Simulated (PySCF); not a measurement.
# Electronic absorption of Zr(C5H4Cl)Cl3

Compound: Zr(C5H4Cl)Cl3, C5H4Cl4Zr (singlet state).
Bonds: Zr1–C2, Zr1–C4, Zr1–C5, Zr1–C6, Zr1–C7, Zr1–Cl12, Zr1–Cl13, Zr1–Cl14, C2–Cl3, C2–C4, C2–C7, C4–C5, C5–C6, C6–C7. Hydrogens: H8 on C4; H9 on C5; H10 on C6; H11 on C7.

The calculation used TDDFT B3LYP/def2-SVPD, vertical, gas phase, core orbitals frozen in the response, def2 core potentials past Kr in PySCF. Isolated species at its PBE0-D3(BJ)/def2-SVP geometry, gas phase. Spin–orbit coupling is left out.

Problem. List the vertical singlet excitations with oscillator strengths and describe the spectrum.

Solution. 

```tsv
state	E (eV)	λ (nm)	f	main configurations (H = HOMO, L = LUMO)
S1	4.17	297.6	0.0023	H→L (95%)
S2	4.34	286.0	0.034	H→L+1 (91%)
S3	4.48	276.9	0.012	H→L+2 (76%), H-1→L (22%)
S4	4.56	271.6	0.028	H-1→L (59%), H-1→L+1 (17%), H→L+2 (15%)
S5	4.57	271.1	0.013	H-1→L+1 (76%), H-1→L (14%)
S6	4.84	255.9	0.017	H-1→L+2 (93%)
S7	5.36	231.2	0.024	H-2→L (82%), H-3→L+1 (10%)
S8	5.40	229.6	0.0083	H-2→L+1 (55%), H-3→L (42%)
S9	5.54	224.0	0.0072	H-2→L+2 (64%), H-3→L (15%), H-2→L+1 (12%)
```

Triplets, Tamm–Dancoff:

| state | E (eV) | λ (nm) | main configurations (H = HOMO, L = LUMO) |
| --- | --- | --- | --- |
| T1 | 3.88 | 319.5 | H→L (97%) |
| T2 | 3.92 | 316.4 | H→L+1 (96%) |
| T3 | 4.22 | 293.8 | H-1→L (86%), H→L+2 (11%) |
| T4 | 4.32 | 287.2 | H-1→L+1 (96%) |

The lowest singlet comes at 298 nm (402 kJ/mol) in the ultraviolet; it is very weak; its leading configuration is HOMO→LUMO (95%). The strongest level in the table is S4/S5 at 4.56 eV (272 nm, f = 0.040 summed). S4/S5 lie within about 0.01 eV of each other. For S1 the Löwdin share of zirconium is at most 13% in HOMO and 56% in LUMO (ligand-to-metal charge transfer by this measure); for S4 the Löwdin share of zirconium is at most 17% in HOMO-1 and 56% in LUMO. Of the 9 states listed, 6 reach f = 0.01 and none stays under 0.0005. Weighted by f, the mean energy of these states is 4.76 eV. The listed states span 1.37 eV, and the widest gap between neighbours is 0.52 eV (S6 to S7). The vertical ionisation energy (ΔSCF) is 9.38 eV, 3.85 eV above S9. Orbitals of the list HOMO-3 to LUMO+2 that lie within 0.01 eV of each other are written together with a slash and their weights summed (≥ marks a lower bound); for degenerate orbitals outside that list single weights are arbitrary. The window holds the lowest 10 singlets. The highest level found (5.57 eV, f 0.015 so far) is left out, since the window may have cut off a degenerate partner.

Hardware: one thread, Intel Xeon at 2.50 GHz (x86_64), no GPU, shared host with 64 logical CPUs at a one-minute load of 53. Cost: 17 min wall (with the writing of density and orbital grids), 1.5 GiB resident at most.
